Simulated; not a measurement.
The gradient vanishes at this geometry of CH5NSi2.

```xyz
9

N      2.5475    -0.1621    -0.4275
Si    -1.2257    -0.7165     0.1554
C     -0.3724     1.0320     0.1260
Si     0.9575    -0.2297    -0.1707
H      3.0493    -1.0379    -0.5642
H     -1.7666    -1.1526     1.4573
H     -2.1582    -1.0010    -0.9524
H     -0.6605     1.6905    -0.6956
H     -0.3708     1.5775     1.0715
```
Charge 0, spin multiplicity 1.

### Question
Is this stationary point a minimum or a saddle point for frozen-core MP2/def2-TZVP, restricted? Give the evidence from the Hessian.

### Answer
Minimum. Modes (cm⁻¹): 104, 214, 216, 398, 443, 519, 571, 640, 669, 689, 798, 875, 894, 944, 1123, 1354, 2291, 2313, 3093, 3174, 3544. Another start of this set ends 64.8 kcal/mol lower at this level (bonds 3 C–H, 1 C–Si, 2 H–Si, 2 N–Si; Cs).
